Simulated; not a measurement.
Born–Oppenheimer molecular dynamics of C$_{3}$H$_{6}$OSi (11 atoms, charge 0, multiplicity 1). It starts at the highest image of a converged band. Of that band: Neighbouring images differ by up to 2.5 eV, so the band resolves the path poorly. A vibrational analysis at the climbing image gives one clearly imaginary mode, 1133i cm⁻¹: a first-order saddle point.

Method: RKS B3LYP-D4/6-31G.

```
ensemble                      : NVE (velocity Verlet)
time step                     : 0.5 fs
steps asked                   : 200
starting velocities drawn for : 100 K
seed                          : 3982
```

Frames 2.5 fs apart, positions in Å, forces in eV/Å.

Velocities at 0 fs (Å/ps):

```
C 2.02 -3.89 -2.96
C -1.55 5.37 2.99
C -3.53 1.58 2.14
Si 1.31 0.05 -0.08
O -1.51 -2.62 -1.04
H 5.88 -4.12 7.28
H -7.61 2.28 -13.28
H 9.23 3.05 -5.39
H 3.74 -2.04 -1.62
H 14.06 -8.98 3.81
H -1.31 13.55 2.14
```

```xyz
11
Properties=species:S:1:pos:R:3:forces:R:3 time_fs=0 energy_less_start_eV=0.000 T=100
C -0.340 -1.695 1.614 0.00 0.00 0.00
C -0.019 -0.560 0.761 0.00 0.00 0.00
C 0.260 0.411 0.052 0.00 0.00 0.00
Si 0.510 2.043 -1.219 0.00 0.00 0.00
O -0.521 1.629 -2.560 0.00 0.00 0.00
H 0.502 -1.962 2.261 0.00 0.00 0.00
H -0.591 -2.578 1.012 0.00 0.00 0.00
H -1.205 -1.482 2.255 0.00 0.00 0.00
H -0.017 1.712 0.315 0.00 0.00 0.00
H 1.955 1.676 -1.497 0.00 0.00 0.00
H -0.469 0.749 -2.975 0.00 0.00 0.00
11
Properties=species:S:1:pos:R:3:forces:R:3 time_fs=2.5 energy_less_start_eV=0.034 T=71
C -0.335 -1.704 1.606 0.41 0.14 -0.02
C -0.023 -0.547 0.769 -0.03 -0.71 0.34
C 0.251 0.415 0.057 0.10 0.47 -0.22
Si 0.513 2.043 -1.219 0.31 0.05 -0.33
O -0.525 1.624 -2.562 0.08 1.02 0.63
H 0.512 -1.972 2.274 -0.35 0.02 -0.43
H -0.609 -2.571 0.982 0.15 0.10 0.20
H -1.186 -1.474 2.244 -0.30 -0.05 0.21
H -0.008 1.706 0.312 -0.04 -0.08 0.08
H 1.986 1.654 -1.487 -0.40 0.06 0.04
H -0.471 0.767 -2.977 0.06 -1.02 -0.49
11
Properties=species:S:1:pos:R:3:forces:R:3 time_fs=5 energy_less_start_eV=0.033 T=72
C -0.328 -1.713 1.599 -0.17 0.64 0.03
C -0.027 -0.537 0.778 0.06 -0.87 0.30
C 0.243 0.422 0.061 0.09 0.50 -0.10
Si 0.517 2.043 -1.220 0.38 0.17 -0.52
O -0.528 1.621 -2.562 0.17 -0.38 -0.07
H 0.505 -1.981 2.265 -0.04 -0.11 -0.28
H -0.618 -2.559 0.961 0.16 -0.03 0.17
H -1.182 -1.471 2.244 -0.10 -0.20 0.06
H -0.001 1.695 0.313 -0.07 -0.17 0.13
H 1.994 1.635 -1.475 -0.47 0.04 0.03
H -0.471 0.740 -3.001 0.01 0.41 0.26
11
Properties=species:S:1:pos:R:3:forces:R:3 time_fs=7.5 energy_less_start_eV=0.033 T=72
C -0.322 -1.719 1.591 -0.92 1.00 0.08
C -0.030 -0.532 0.789 0.23 -0.46 -0.14
C 0.235 0.431 0.065 -0.06 0.07 0.38
Si 0.522 2.044 -1.222 0.10 0.45 -0.63
O -0.531 1.617 -2.562 0.23 -0.76 -0.25
H 0.497 -1.997 2.239 0.46 -0.24 0.12
H -0.619 -2.550 0.950 0.07 -0.21 -0.01
H -1.183 -1.479 2.247 0.17 -0.29 -0.13
H 0.001 1.674 0.322 -0.07 -0.26 0.16
H 1.977 1.619 -1.462 -0.20 -0.08 -0.04
H -0.470 0.731 -3.012 0.00 0.78 0.47
11
Properties=species:S:1:pos:R:3:forces:R:3 time_fs=10 energy_less_start_eV=0.000 T=101
C -0.319 -1.720 1.584 -0.57 0.53 0.21
C -0.033 -0.529 0.799 0.35 0.00 -0.58
C 0.227 0.440 0.071 -0.22 -0.43 0.86
Si 0.527 2.046 -1.226 -0.37 0.90 -0.71
O -0.533 1.611 -2.563 0.24 0.60 0.57
H 0.512 -2.026 2.218 0.22 -0.07 0.00
H -0.614 -2.551 0.939 0.05 -0.12 -0.06
H -1.177 -1.503 2.244 0.07 -0.21 0.00
H 0.000 1.638 0.340 -0.05 -0.27 0.15
H 1.947 1.597 -1.452 0.22 -0.27 -0.14
H -0.468 0.759 -3.001 0.06 -0.66 -0.30
11
Properties=species:S:1:pos:R:3:forces:R:3 time_fs=12.5 energy_less_start_eV=-0.036 T=132
C -0.320 -1.718 1.579 0.28 -0.33 0.20
C -0.034 -0.526 0.806 0.27 -0.04 -0.63
C 0.218 0.447 0.081 -0.28 -0.64 1.05
Si 0.531 2.049 -1.231 -0.51 1.36 -0.76
O -0.534 1.607 -2.562 0.25 0.42 0.51
H 0.538 -2.057 2.196 -0.32 0.24 -0.29
H -0.607 -2.559 0.926 0.07 0.16 0.01
H -1.166 -1.539 2.242 -0.19 -0.03 0.24
H -0.004 1.586 0.367 -0.02 -0.13 0.13
H 1.930 1.559 -1.449 0.40 -0.43 -0.17
H -0.463 0.755 -3.004 0.04 -0.59 -0.30
11
Properties=species:S:1:pos:R:3:forces:R:3 time_fs=15 energy_less_start_eV=-0.088 T=176
C -0.319 -1.718 1.574 0.30 -0.64 0.11
C -0.034 -0.524 0.810 0.02 -0.64 -0.24
C 0.207 0.451 0.096 -0.20 -0.55 0.87
Si 0.534 2.056 -1.237 -0.09 1.61 -0.85
O -0.534 1.604 -2.559 0.26 -1.09 -0.34
H 0.549 -2.076 2.160 -0.26 0.29 -0.11
H -0.595 -2.558 0.912 0.00 0.23 -0.03
H -1.165 -1.577 2.252 -0.06 0.09 0.13
H -0.010 1.528 0.403 -0.03 0.29 0.15
H 1.934 1.496 -1.456 0.11 -0.40 -0.13
H -0.457 0.723 -3.021 -0.06 0.81 0.43
11
Properties=species:S:1:pos:R:3:forces:R:3 time_fs=17.5 energy_less_start_eV=-0.146 T=226
C -0.318 -1.721 1.569 -0.28 -0.44 0.03
C -0.033 -0.525 0.814 -0.27 -1.35 0.29
C 0.196 0.453 0.115 -0.10 -0.08 0.53
Si 0.537 2.065 -1.246 0.46 1.56 -0.97
O -0.533 1.597 -2.558 0.19 -0.73 -0.14
H 0.547 -2.079 2.118 0.29 0.05 0.36
H -0.584 -2.546 0.897 -0.14 0.03 -0.16
H -1.167 -1.611 2.268 0.25 0.15 -0.18
H -0.018 1.488 0.447 -0.02 0.63 0.15
H 1.944 1.411 -1.471 -0.33 -0.20 -0.05
H -0.453 0.730 -3.018 -0.05 0.38 0.17
11
Properties=species:S:1:pos:R:3:forces:R:3 time_fs=20 energy_less_start_eV=-0.205 T=276
C -0.317 -1.726 1.565 -0.12 -0.56 -0.02
C -0.034 -0.532 0.818 -0.42 -1.46 0.49
C 0.183 0.454 0.138 -0.18 0.78 0.51
Si 0.541 2.079 -1.256 0.79 1.23 -1.06
O -0.532 1.589 -2.556 0.06 0.66 0.63
H 0.560 -2.078 2.095 0.30 -0.07 0.40
H -0.581 -2.531 0.872 -0.18 -0.13 -0.12
H -1.155 -1.635 2.276 0.18 0.20 -0.18
H -0.025 1.481 0.499 0.10 0.28 -0.06
H 1.936 1.314 -1.490 -0.59 0.05 0.00
H -0.452 0.753 -3.008 0.06 -0.99 -0.59
11
Properties=species:S:1:pos:R:3:forces:R:3 time_fs=22.5 energy_less_start_eV=-0.304 T=362
C -0.317 -1.735 1.561 0.72 -1.16 -0.05
C -0.037 -0.547 0.825 -0.31 -0.56 0.10
C 0.170 0.459 0.163 -0.38 1.03 1.00
Si 0.547 2.094 -1.269 0.90 0.80 -1.10
O -0.530 1.581 -2.553 0.00 -0.23 0.00
H 0.587 -2.081 2.094 -0.31 -0.01 0.00
H -0.588 -2.523 0.842 -0.08 -0.12 0.18
H -1.134 -1.646 2.274 -0.19 0.21 0.09
H -0.028 1.490 0.547 0.21 -0.24 -0.28
H 1.893 1.220 -1.508 -0.57 0.25 0.05
H -0.448 0.732 -3.025 0.01 0.02 0.01
11
Properties=species:S:1:pos:R:3:forces:R:3 time_fs=25 energy_less_start_eV=-0.389 T=435
C -0.313 -1.749 1.556 0.73 -1.42 0.04
C -0.041 -0.564 0.832 -0.07 0.75 -0.53
C 0.155 0.468 0.193 -0.51 0.19 1.48
Si 0.555 2.112 -1.284 0.80 0.48 -1.15
O -0.528 1.573 -2.550 -0.09 -0.93 -0.57
H 0.598 -2.085 2.094 -0.47 -0.10 -0.15
H -0.601 -2.523 0.822 0.00 -0.15 0.39
H -1.123 -1.647 2.276 -0.23 0.12 0.09
H -0.018 1.488 0.580 0.16 -0.13 -0.22
H 1.817 1.139 -1.523 -0.31 0.31 0.05
H -0.444 0.710 -3.041 -0.03 0.88 0.56
11
Properties=species:S:1:pos:R:3:forces:R:3 time_fs=27.5 energy_less_start_eV=-0.505 T=534
C -0.306 -1.769 1.552 -0.21 -0.96 0.18
C -0.046 -0.577 0.836 0.07 1.27 -0.72
C 0.138 0.479 0.230 -0.47 -0.74 1.47
Si 0.564 2.131 -1.302 0.48 0.30 -1.19
O -0.527 1.562 -2.548 -0.24 0.40 0.12
H 0.585 -2.095 2.088 0.06 -0.34 0.10
H -0.613 -2.532 0.823 -0.01 -0.33 0.30
H -1.123 -1.640 2.282 0.11 -0.04 -0.20
H 0.001 1.481 0.600 0.04 0.50 0.00
H 1.722 1.077 -1.535 0.08 0.23 0.02
H -0.440 0.730 -3.031 0.09 -0.30 -0.09
```

Of the whole run (100 fs, mean temperature of the second half 1147 K): The conserved energy stayed within 0.057 meV per atom of its start (net change 0.028 meV per atom), so the integration is sound. The kinetic energy rose, since the run started high on the potential surface and went downhill. It ends in pieces (C3H4 + H2OSi), so much of that is their flight and rotation, not heat. A run of 0.1 ps of so small a system gives no equilibrium averages. The orbitals stay closed-shell, which can raise the energy where a bond breaks towards radicals; this wasn't checked here. Limits of this set-up: no polarisation functions.

Time of the run: 9 min on 1 thread of Arm Neoverse V2, with other jobs on the host, peak memory 0.13 GiB.
